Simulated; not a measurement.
PBE against PBE0 for [HfI3]+, multiplicity 1. Each level is taken at its own relaxed geometries (where no basis is named, def2-TZVP with def2 ECPs; DFT functionals carry a dispersion term only where D3 is named).

The structure compared is the lowest at PBE0 among those that both levels reach and that pass the checks made (modes over 15 cm⁻¹, clear bonding, no singlet with degenerate open orbitals and, where defined, T1 under 0.022 for singlets or 0.03 for open shells and <S²> within 0.1 of the pure value). Its geometry at PBE0:

```xyz
4

Hf    -0.2385     0.2751     0.4868
I     -1.8062    -1.7103    -0.1725
I     -0.0966     2.0281    -1.4474
I      2.1412    -0.5928     1.1333
```
Charge +1, spin multiplicity 1.

```tsv
quantity	PBE	PBE0	PBE − PBE0
mean I–Hf bond (Å)	2.630	2.614	+0.016
highest mode (cm⁻¹)	232	243	-11
harmonic zero-point energy (kcal/mol)	1.16	1.20	-0.03
```

From some starts the two end differently, for example:
- positions of Hf1 and I4 exchanged: PBE gives lost Hf–I, Hf–I; formed I–I, I–I (bonds: 1 Hf–I, 2 I–I) (C2v minimum); PBE0 gives same bonds (C3v minimum, 0.0 kcal/mol above the structure compared).

The ab initio and DFT runs are restricted. Only some starts were tried; other isomers or loose complexes may lie lower. Modes are matched by rank, not by symmetry. 

PBE0 is itself an approximate functional, so these are differences between two approximations. Differences are taken before rounding.
Like structures have the same bonds, angles within 12° and torsions within 30°; open shells and d-metal species must also agree within 0.045 Å and 12 % in the top mode, and such a diatomic may not be both longer by over 0.015 Å and stiffer by over 3 % at one level, to screen out the grossest mismatches of electronic state.
Spin–orbit coupling is left out, which matters for heavy atoms.
Bonds are judged by distance (1.2 times the sum of covalent radii, 1.32 for bridging hydrogen, 1.5 where pieces are held stiffly; atoms across a flat four-ring of two O, N, S or halogen bridges, and doubly bridged s-block atoms, are not joined).
